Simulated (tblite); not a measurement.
Record of a relaxation.

C₅H₆ClNSi.
SMILES with atom numbers: `[N:1]#[C:2][CH2:3][C:4]1=[CH:5][SiH2:6][C@@H:7]1[Cl:8]` (hydrogens: H9, H10 on C3; H11 on C5; H12, H13 on Si6; H14 on C7)

Computed with GFN2-xTB (tblite), gas phase: L-BFGS steps from a force-field or distance-geometry start until the largest atomic force falls under 0.01 eV/Å. 13 of its 83 geometries are shown.

Step 0: E = -621.8245 eV, largest atomic force 2.089 eV/Å
```
atom  x, y, z in Å  |  force x, y, z in eV/Å
N1     -3.162    1.199    0.968    0.725  -0.929  -0.669
C2     -2.536    0.381    0.451    0.118  -0.050   0.240
C3     -1.706   -0.668   -0.173    1.143   1.238   0.077
C4     -0.200   -0.206   -0.246   -0.375  -0.193   0.672
C5      0.663   -0.108   -1.275   -0.811  -0.409  -0.752
Si6     2.136    0.429   -0.278    1.706   0.375  -1.146
C7      0.716    0.260    0.936   -0.876   0.061  -0.332
Cl8     1.193   -0.928    2.170   -0.581  -0.182   0.260
H9     -1.774   -1.603    0.390    0.033   0.205   0.184
H10    -2.080   -0.864   -1.187    0.156   0.168   0.129
H11     0.554   -0.302   -2.348   -0.453   0.024   0.626
H12     3.205   -0.610   -0.281   -0.355   0.514   0.208
H13     2.559    1.817   -0.599    0.016  -0.434   0.226
H14     0.430    1.202    1.406   -0.446  -0.387   0.279
```

Step 7: E = -622.2728 eV, largest atomic force 0.570 eV/Å
```
atom  x, y, z in Å  |  force x, y, z in eV/Å
N1     -3.129    1.139    0.922    0.108  -0.024   0.013
C2     -2.433    0.359    0.458   -0.293   0.458   0.170
C3     -1.597   -0.626   -0.162   -0.017  -0.019   0.079
C4     -0.165   -0.207   -0.222    0.068  -0.056  -0.086
C5      0.622   -0.140   -1.302    0.068   0.068  -0.179
Si6     2.154    0.440   -0.407    0.335   0.164   0.346
C7      0.722    0.270    0.902   -0.179  -0.079   0.036
Cl8     1.033   -0.947    2.179   -0.125  -0.190  -0.005
H9     -1.728   -1.532    0.424    0.180  -0.328   0.173
H10    -2.001   -0.804   -1.160    0.127  -0.050  -0.186
H11     0.388   -0.335   -2.328   -0.287  -0.134  -0.190
H12     3.208   -0.559   -0.237   -0.042   0.121  -0.004
H13     2.605    1.817   -0.580    0.036  -0.051  -0.049
H14     0.321    1.123    1.446    0.021   0.119  -0.118
```

Step 14: E = -622.3239 eV, largest atomic force 0.155 eV/Å
```
atom  x, y, z in Å  |  force x, y, z in eV/Å
N1     -3.108    1.163    0.934    0.077  -0.006  -0.009
C2     -2.428    0.374    0.464   -0.025   0.057   0.042
C3     -1.589   -0.626   -0.148   -0.016  -0.046  -0.028
C4     -0.160   -0.205   -0.238    0.024   0.068   0.040
C5      0.624   -0.128   -1.320   -0.012  -0.007  -0.011
Si6     2.155    0.456   -0.384    0.075   0.000  -0.031
C7      0.703    0.255    0.898    0.092   0.038   0.050
Cl8     0.954   -0.995    2.164   -0.103   0.007  -0.058
H9     -1.672   -1.542    0.442    0.012  -0.072   0.100
H10    -1.961   -0.818   -1.155   -0.107  -0.069  -0.089
H11     0.323   -0.356   -2.328    0.048   0.031  -0.085
H12     3.218   -0.530   -0.222   -0.026   0.048   0.018
H13     2.628    1.823   -0.589   -0.037  -0.058   0.009
H14     0.310    1.128    1.415   -0.002   0.010   0.050
```

Step 20: E = -622.3371 eV, largest atomic force 0.132 eV/Å
```
atom  x, y, z in Å  |  force x, y, z in eV/Å
N1     -3.060    1.186    0.944   -0.011   0.024   0.011
C2     -2.421    0.369    0.465    0.101  -0.077  -0.036
C3     -1.593   -0.643   -0.148    0.026   0.051   0.020
C4     -0.169   -0.186   -0.249   -0.008  -0.011  -0.050
C5      0.623   -0.116   -1.328   -0.028   0.002  -0.027
Si6     2.156    0.454   -0.388   -0.041   0.001   0.041
C7      0.698    0.264    0.893   -0.060  -0.058   0.021
Cl8     0.876   -1.023    2.135   -0.002   0.064  -0.032
H9     -1.639   -1.549    0.471   -0.012   0.065  -0.015
H10    -1.985   -0.865   -1.147    0.014  -0.021   0.088
H11     0.337   -0.340   -2.343    0.021   0.013  -0.013
H12     3.229   -0.510   -0.203    0.007  -0.036   0.009
H13     2.625    1.817   -0.594   -0.002   0.042  -0.002
H14     0.322    1.141    1.423   -0.005  -0.059  -0.014
```

Step 27: E = -622.3416 eV, largest atomic force 0.069 eV/Å
```
atom  x, y, z in Å  |  force x, y, z in eV/Å
N1     -3.036    1.196    0.948    0.003   0.037   0.020
C2     -2.400    0.376    0.469    0.000  -0.035  -0.056
C3     -1.586   -0.645   -0.145   -0.017  -0.009   0.010
C4     -0.168   -0.186   -0.268    0.000  -0.054  -0.010
C5      0.628   -0.105   -1.343    0.003  -0.013  -0.001
Si6     2.152    0.458   -0.378   -0.012  -0.009  -0.067
C7      0.688    0.254    0.884   -0.029   0.012   0.004
Cl8     0.849   -1.026    2.127    0.022  -0.035   0.015
H9     -1.626   -1.535    0.495    0.021   0.012   0.020
H10    -1.999   -0.897   -1.127    0.005   0.025   0.018
H11     0.354   -0.325   -2.362    0.008   0.029   0.023
H12     3.220   -0.512   -0.192    0.016  -0.028   0.010
H13     2.615    1.822   -0.590    0.012   0.040   0.019
H14     0.309    1.126    1.414   -0.035   0.028  -0.005
```

Step 34: E = -622.3432 eV, largest atomic force 0.025 eV/Å
```
atom  x, y, z in Å  |  force x, y, z in eV/Å
N1     -3.021    1.205    0.948    0.002   0.021  -0.010
C2     -2.395    0.380    0.464    0.015  -0.009   0.003
C3     -1.586   -0.649   -0.142   -0.002  -0.005  -0.001
C4     -0.168   -0.195   -0.274    0.000  -0.002  -0.014
C5      0.629   -0.106   -1.347    0.012   0.014  -0.005
Si6     2.151    0.460   -0.381   -0.012  -0.004  -0.014
C7      0.683    0.250    0.880   -0.007   0.012  -0.012
Cl8     0.850   -1.030    2.124    0.015  -0.011   0.013
H9     -1.618   -1.528    0.513   -0.013  -0.004  -0.006
H10    -2.005   -0.908   -1.119    0.005  -0.016   0.004
H11     0.360   -0.312   -2.370   -0.012   0.000   0.022
H12     3.214   -0.517   -0.187   -0.004   0.013  -0.005
H13     2.613    1.829   -0.580    0.002  -0.013   0.016
H14     0.291    1.120    1.404   -0.001   0.003   0.009
```

Step 41: E = -622.3441 eV, largest atomic force 0.023 eV/Å
```
atom  x, y, z in Å  |  force x, y, z in eV/Å
N1     -3.001    1.222    0.933    0.007  -0.002  -0.010
C2     -2.387    0.383    0.460   -0.009   0.010  -0.014
C3     -1.587   -0.657   -0.140   -0.002  -0.008   0.002
C4     -0.169   -0.201   -0.275   -0.004   0.003   0.007
C5      0.624   -0.101   -1.350   -0.002   0.000   0.008
Si6     2.146    0.462   -0.383    0.002   0.012   0.014
C7      0.679    0.248    0.879    0.015   0.000  -0.014
Cl8     0.863   -1.031    2.121   -0.006  -0.004   0.013
H9     -1.622   -1.531    0.520    0.003  -0.004   0.009
H10    -2.007   -0.925   -1.113   -0.003   0.005  -0.002
H11     0.351   -0.305   -2.372    0.000   0.000   0.001
H12     3.211   -0.512   -0.190   -0.011   0.000  -0.011
H13     2.617    1.831   -0.560   -0.005   0.008  -0.006
H14     0.281    1.117    1.403    0.014  -0.018   0.003
```

Step 48: E = -622.3446 eV, largest atomic force 0.021 eV/Å
```
atom  x, y, z in Å  |  force x, y, z in eV/Å
N1     -2.988    1.236    0.916   -0.004  -0.005  -0.015
C2     -2.384    0.385    0.449   -0.004   0.016   0.012
C3     -1.587   -0.664   -0.138    0.002   0.002   0.002
C4     -0.170   -0.206   -0.273    0.002  -0.004   0.015
C5      0.621   -0.096   -1.348   -0.011  -0.007   0.005
Si6     2.143    0.469   -0.383    0.004  -0.004   0.017
C7      0.680    0.242    0.881    0.007   0.009   0.002
Cl8     0.867   -1.035    2.125    0.000  -0.014  -0.006
H9     -1.625   -1.532    0.529   -0.002   0.005   0.002
H10    -2.007   -0.935   -1.111    0.010  -0.009  -0.002
H11     0.345   -0.300   -2.370    0.001   0.010  -0.018
H12     3.204   -0.510   -0.200    0.012  -0.004  -0.009
H13     2.616    1.838   -0.553   -0.013  -0.002  -0.006
H14     0.283    1.108    1.408   -0.005   0.008   0.001
```

Step 55: E = -622.3453 eV, largest atomic force 0.033 eV/Å
```
atom  x, y, z in Å  |  force x, y, z in eV/Å
N1     -2.978    1.259    0.878   -0.010   0.004  -0.005
C2     -2.378    0.394    0.433   -0.018  -0.009   0.001
C3     -1.585   -0.671   -0.130    0.001   0.007  -0.006
C4     -0.168   -0.212   -0.264    0.007  -0.001  -0.007
C5      0.616   -0.091   -1.343    0.008   0.015  -0.008
Si6     2.139    0.473   -0.380    0.006  -0.007  -0.016
C7      0.684    0.233    0.888   -0.008  -0.026   0.019
Cl8     0.873   -1.051    2.127    0.006   0.011  -0.013
H9     -1.631   -1.530    0.548    0.005   0.015   0.013
H10    -1.996   -0.956   -1.103   -0.010  -0.003  -0.002
H11     0.338   -0.281   -2.367   -0.007  -0.007   0.006
H12     3.203   -0.509   -0.225    0.014   0.008   0.008
H13     2.599    1.846   -0.547    0.001  -0.004   0.004
H14     0.284    1.097    1.419    0.004  -0.006   0.005
```

Step 62: E = -622.3463 eV, largest atomic force 0.040 eV/Å
```
atom  x, y, z in Å  |  force x, y, z in eV/Å
N1     -2.981    1.286    0.823   -0.027  -0.003   0.003
C2     -2.384    0.405    0.407    0.026   0.012  -0.022
C3     -1.586   -0.674   -0.122    0.000   0.007   0.012
C4     -0.168   -0.218   -0.258   -0.006   0.014  -0.008
C5      0.609   -0.079   -1.340    0.012  -0.038  -0.003
Si6     2.140    0.471   -0.380   -0.013   0.007  -0.022
C7      0.691    0.215    0.895   -0.010  -0.011   0.010
Cl8     0.890   -1.076    2.124    0.005  -0.012  -0.014
H9     -1.633   -1.510    0.584   -0.005  -0.009  -0.004
H10    -1.990   -0.985   -1.089   -0.001  -0.004   0.024
H11     0.322   -0.261   -2.363    0.005   0.010   0.003
H12     3.219   -0.498   -0.247   -0.020   0.018   0.010
H13     2.579    1.853   -0.536    0.018   0.002   0.008
H14     0.291    1.072    1.435    0.016   0.006   0.002
```

Step 68: E = -622.3476 eV, largest atomic force 0.050 eV/Å
```
atom  x, y, z in Å  |  force x, y, z in eV/Å
N1     -2.999    1.315    0.750   -0.001  -0.003  -0.013
C2     -2.389    0.426    0.370   -0.004  -0.009   0.012
C3     -1.586   -0.673   -0.107   -0.003  -0.009   0.008
C4     -0.167   -0.224   -0.249   -0.003  -0.006   0.003
C5      0.602   -0.078   -1.336   -0.014   0.022   0.005
Si6     2.136    0.474   -0.385    0.004   0.011   0.017
C7      0.702    0.190    0.903    0.019   0.033  -0.032
Cl8     0.914   -1.116    2.111    0.002  -0.026  -0.011
H9     -1.638   -1.483    0.629   -0.012   0.005   0.010
H10    -1.986   -1.024   -1.063    0.005   0.008   0.002
H11     0.303   -0.234   -2.360    0.011  -0.018  -0.003
H12     3.233   -0.476   -0.269   -0.007  -0.016   0.005
H13     2.564    1.861   -0.519    0.007   0.012  -0.002
H14     0.311    1.042    1.459   -0.002  -0.003  -0.002
```

Step 75: E = -622.3486 eV, largest atomic force 0.025 eV/Å
```
atom  x, y, z in Å  |  force x, y, z in eV/Å
N1     -3.011    1.340    0.676   -0.002   0.009   0.005
C2     -2.394    0.439    0.341   -0.007  -0.001  -0.009
C3     -1.586   -0.676   -0.090    0.005   0.005  -0.007
C4     -0.167   -0.227   -0.241    0.005  -0.003   0.004
C5      0.593   -0.066   -1.332    0.001  -0.001   0.002
Si6     2.135    0.483   -0.387   -0.006  -0.001   0.011
C7      0.713    0.174    0.907    0.000   0.013   0.000
Cl8     0.938   -1.158    2.086    0.008   0.002  -0.008
H9     -1.649   -1.458    0.675    0.024   0.004  -0.006
H10    -1.979   -1.057   -1.036   -0.002  -0.007  -0.001
H11     0.291   -0.220   -2.355   -0.003  -0.003   0.000
H12     3.236   -0.465   -0.286   -0.014  -0.004  -0.003
H13     2.554    1.875   -0.504    0.000  -0.011  -0.005
H14     0.326    1.015    1.482   -0.008  -0.002   0.019
```

Step 82: E = -622.3491 eV, largest atomic force 0.008 eV/Å
```
atom  x, y, z in Å  |  force x, y, z in eV/Å
N1     -3.018    1.354    0.637   -0.006   0.004   0.003
C2     -2.399    0.446    0.322    0.002  -0.001   0.000
C3     -1.585   -0.674   -0.083    0.000  -0.002  -0.001
C4     -0.168   -0.223   -0.236   -0.001   0.000   0.001
C5      0.589   -0.060   -1.329   -0.001   0.002   0.001
Si6     2.131    0.487   -0.386    0.001   0.000  -0.003
C7      0.716    0.171    0.912   -0.002  -0.003   0.001
Cl8     0.957   -1.181    2.066    0.000   0.003  -0.001
H9     -1.643   -1.442    0.697   -0.001  -0.002   0.003
H10    -1.974   -1.077   -1.022    0.003  -0.004  -0.005
H11     0.285   -0.215   -2.352   -0.001   0.003   0.001
H12     3.229   -0.465   -0.297    0.000  -0.003   0.003
H13     2.551    1.879   -0.500    0.004   0.001  -0.003
H14     0.327    0.998    1.504    0.000   0.000   0.001
```

Problem. Summarise the path.

Solution. The energy falls by 50.62 kJ/mol from step 0 to step 82; nine tenths of that is first reached at step 9. It falls at every step. The largest force goes from 2.089 to 0.008 eV/Å. Among the bonds C3–C4 changes most, from 1.577 to 1.496 Å; the atoms move by 0.236 Å rms after alignment.

Problem. Follow the three bonds and two angles with the largest change from start to end.

Solution. 
```
step  E above end (kJ/mol)  largest force (eV/Å)  C3–C4 (Å)  Si6–C7 (Å)  C4–C7 (Å)  Si6–C7–Cl8 (°)  Si6–C5–H11 (°)
   0                 50.62                 2.089      1.577       1.876      1.567           107.9           130.9
   4                 20.85                 1.237      1.514       1.940      1.519           109.2           129.5
   7                  7.36                 0.570      1.494       1.947      1.509           114.3           134.1
  11                  3.28                 0.230      1.499       1.948      1.504           115.0           138.9
  14                  2.43                 0.155      1.492       1.947      1.499           115.6           139.2
  18                  1.54                 0.140      1.498       1.948      1.502           116.7           138.5
  21                  1.06                 0.078      1.498       1.951      1.502           116.7           138.4
  25                  0.85                 0.085      1.495       1.947      1.501           117.0           138.5
  29                  0.63                 0.044      1.496       1.946      1.501           117.2           138.3
  32                  0.58                 0.027      1.495       1.948      1.501           117.2           138.0
  36                  0.54                 0.034      1.496       1.945      1.501           117.0           138.1
  39                  0.50                 0.033      1.495       1.946      1.501           116.8           138.3
  43                  0.47                 0.024      1.495       1.945      1.501           116.8           138.2
  46                  0.45                 0.028      1.496       1.945      1.501           117.0           138.3
  50                  0.42                 0.031      1.496       1.947      1.501           117.2           138.3
  53                  0.39                 0.031      1.496       1.945      1.501           117.3           138.2
  57                  0.35                 0.026      1.495       1.947      1.501           117.4           138.2
  61                  0.29                 0.042      1.496       1.948      1.501           117.5           138.3
  64                  0.22                 0.057      1.496       1.946      1.501           117.6           138.3
  68                  0.14                 0.050      1.495       1.948      1.501           117.7           138.3
  71                  0.10                 0.061      1.496       1.945      1.501           117.7           138.2
  75                  0.05                 0.025      1.496       1.947      1.501           117.6           138.1
  78                  0.02                 0.048      1.496       1.948      1.501           117.2           138.2
  82                  0.00                 0.008      1.496       1.946      1.501           117.0           138.2
```

The cost below is that of the whole relaxation. Hardware: one thread, Arm Neoverse N1 (aarch64), no GPU, on a shared host. Cost: 1.1 s.
